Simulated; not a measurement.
A made-up structure of CH₂BOSi, doublet:

```xyz
6
angstrom
B 1.7070 0.3689 -0.7957
C 0.6020 0.1226 -0.0367
Si -1.0360 -0.1994 -0.3460
O -2.1505 -0.4593 0.8196
H 2.7089 0.5888 -1.3692
H 0.4589 0.0647 1.0120
```

It is relaxed with PBE-D4/def2-SVP and then PBE0-D4/def2-TZVP. Atoms count as bonded within 1.22 times the sum of their covalent radii (H–H: 0.88 Å). The end point is not checked to be a true minimum.

Problem. Does its bonding change? (Judge from chemistry; the calculation decides.)

Solution. The calculation gives: Yes. Formed: B1–Si3; broken: none.

Where it ends: The first stage lowers the energy by 0.86 eV in 22 steps. It ends as CH₂BOSi ([O][Si]1[BH][CH]1):
```
6
angstrom
B 1.2397 0.2727 -0.7412
C 0.8268 0.1498 0.6133
Si -0.6924 -0.1329 -0.2318
O -2.1787 -0.4316 -0.2956
H 1.9143 0.4369 -1.6979
H 1.1806 0.1916 1.6371
```

Labels in which every atom is bracketed show which atoms are joined, not bond orders.

For scale, one of the runs: PBE0-D4/def2-TZVP relaxation, 142 basis functions, launched by `dft run in.yaml --threads 2 --pin off --events-out ev --progress --plain --max-ram 4352MiB`. The run took about 70 s on 2 CPU threads of an Intel Xeon (shared host).
